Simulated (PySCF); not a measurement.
Point-charge models of `C(C(F)(F)F)C/P=P/C(F)(F)F` against its computed dipole.

Coordinates (GFN2-xTB, Å) and charges (e) from the PBE0/pcSseg-1 density (PySCF):

```tsv
atom	x	y	z	Mulliken	IAO	Hirshfeld	ESP-fitted
F1	-1.015	1.518	-0.692	-0.2693	-0.2821	-0.0830	-0.1825
C2	-2.076	0.956	-0.081	+0.7794	+0.8058	+0.2607	+0.6511
F3	-2.864	0.486	-1.056	-0.2660	-0.2830	-0.0886	-0.2032
F4	-2.745	1.949	0.515	-0.2609	-0.2777	-0.0915	-0.2184
C5	-1.658	-0.123	0.897	-0.2932	-0.3016	-0.0921	-0.3702
C6	-0.909	-1.247	0.186	-0.4986	-0.4469	-0.1187	+0.1069
P7	0.690	-0.709	-0.647	+0.2230	+0.2323	+0.0946	-0.0702
P8	1.769	-0.283	1.017	+0.0964	+0.0688	+0.0168	-0.2082
C9	3.336	0.225	0.106	+0.5643	+0.6347	+0.1987	+0.8366
F10	4.392	-0.438	0.601	-0.2608	-0.2776	-0.1027	-0.2487
F11	3.338	0.010	-1.219	-0.2533	-0.2715	-0.0887	-0.2569
F12	3.583	1.531	0.284	-0.2571	-0.2759	-0.1014	-0.2438
H13	-2.569	-0.503	1.367	+0.1618	+0.1728	+0.0592	+0.1251
H14	-1.037	0.347	1.662	+0.1713	+0.1673	+0.0439	+0.1537
H15	-0.691	-2.037	0.906	+0.1810	+0.1679	+0.0503	+0.0824
H16	-1.553	-1.673	-0.589	+0.1819	+0.1668	+0.0421	+0.0463
```

Compute μ = Σ q r for each scheme (1 e·Å = 4.803 D) and compare with the dipole of the full density.

The full density gives (-2.51, -2.32, 1.65) D, 3.80 D in size; dipole vectors point from the negative to the positive end.

| scheme | μx | μy | μz | size (D) | share of the full size (%) | angle to the full dipole (°) |
| --- | --- | --- | --- | --- | --- | --- |
| Mulliken | -3.04 | -3.26 | 2.73 | 5.23 | 138 | 7 |
| IAO | -2.95 | -3.54 | 2.75 | 5.37 | 141 | 8 |
| Hirshfeld | -1.64 | -1.27 | 0.71 | 2.19 | 58 | 8 |
| ESP-fitted | -2.53 | -2.36 | 1.70 | 3.85 | 102 | 0 |

Which set comes closest?

Length of the difference vector: ESP-fitted 0.06 D, Mulliken 1.53 D, Hirshfeld 1.66 D, IAO 1.70 D. Closest: ESP-fitted. ESP charges are fitted to the potential around the molecule, whose slowest-falling term is the dipole's. The schemes that divide the density aren't constrained to reproduce the dipole.

What is left for the Hirshfeld atoms' own dipoles?

The Hirshfeld atoms' densities add up to the full density, so μ = Σ q r + Σ (atomic dipoles). The atomic dipoles sum to (-2.51, -2.32, 1.65) − (-1.64, -1.27, 0.71) = (-0.87, -1.05, 0.94) D, 1.66 D in size.

With the origin at the mean of the coordinates, (0.000, 0.001, 0.204) Å, which are the largest single terms, by size, of the ESP-fitted dipole along the direction of the full one?

C9 -9.58, F12 +3.83, F11 +3.49, F10 +2.94, C5 -2.62 D; all 16 atoms together +3.85 D. The single terms depend on the origin, their sum doesn't.

Give the size of the full dipole in other units.

3.80 D = 1.494 au = 0.791 e·Å = 12.67 × 10⁻³⁰ C·m.

Geometry: GFN2-xTB, one conformer, isolated molecule.

Conformer computed: `[F:1][C:2]([F:3])([F:4])[CH2:5][CH2:6]/[P:7]=[P:8]/[C:9]([F:10])([F:11])[F:12]`: F1–C2–C5–C6 -61°, C2–C5–C6–P7 62°, C5–C6–P7–P8 68°, P7–P8–C9–F10 -129°.

Run time: the PBE0/pcSseg-1 NMR shielding run behind this (16 atoms in its input) took 50 s of wall time on one thread of Arm Neoverse V2, with a peak memory of 1 GiB. The host was shared, so the time is rough.
